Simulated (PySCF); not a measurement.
## What settings do to a single point of Lu(OH)3

The sound run of Lu(OH)3 (singlet in the valence; each metal's 4f electrons, 14 of them, lie in its core potential, out of spins and levels) uses PySCF 2.14.0, RKS r2SCAN, Lu lcecp-1-SVP with ECP60, O def2-SVP, H def2-SVP; non-relativistic Hamiltonian with scalar-relativistic core potentials where named; density fitting; no spin-orbit coupling, grid (50, 194), threshold 1e-8 Eh and 55 cycles, at the relaxed geometry:

```xyz
7

Lu    0.0000    0.0000    0.1388
O     2.0029    0.0000    0.1441
H     2.9596    0.0000    0.1487
O    -1.0015    1.7346    0.1441
H    -1.4798    2.5631    0.1487
O    -1.0015   -1.7346    0.1441
H    -1.4798   -2.5631    0.1487
```

There Lu1 has a Mulliken charge of 0.99 e and the dipole about the centre of mass is 0.02 D. Each run below changes one thing and starts from free metal ions and neutral atoms unless it says otherwise; with 55 cycles, smearing, a level shift and second-order steps follow where DIIS fails, and their cycles count. Energy shifts count from the sound run. On f atoms grids over 110 angular points are at least (60, 302).

```
                                                       change        outcome  cycles  energy shift (eV)  largest force component (eV/Å)  charge on Lu1 (e)  dipole about the centre of mass (D)
                                       all coordinates × 0.94      converged       7               0.98                            3.99               0.85                                 0.02
                          spin (2S) set to 8, limit 57 cycles  not converged      57                  –                               –                  –                                    –
                                                cycle limit 5  not converged       5                  –                               –                  –                                    –
start from a density of up to 30 smeared cycles (not counted)      converged       7             0.0000                            0.01               0.99                                 0.02
```

(1) How does the run with this change end: threshold 0.001?

Forces carry noise of the integration grid, about 0.01 to 0.03 eV/Å.

No frequency check is given that shows the relaxed geometry to be a minimum. An lcecp potential fixes the number of 4f electrons, so in runs with it no electron can move into or out of that shell.

Results:

(1) outcome converged, cycles 5, energy shift (eV) 0.0000, largest force component (eV/Å) 0.01, charge on Lu1 (e) 0.99, dipole about the centre of mass (D) 0.02.

Timing: 7 timed runs behind this (inputs of 7 atoms; 2 unconverged or failed) lasted 2.6 to 86 s of wall time each (median 6.8 s), on 2 threads of Intel Xeon Platinum 8488C (Sapphire Rapids). The hosts were shared with other jobs.
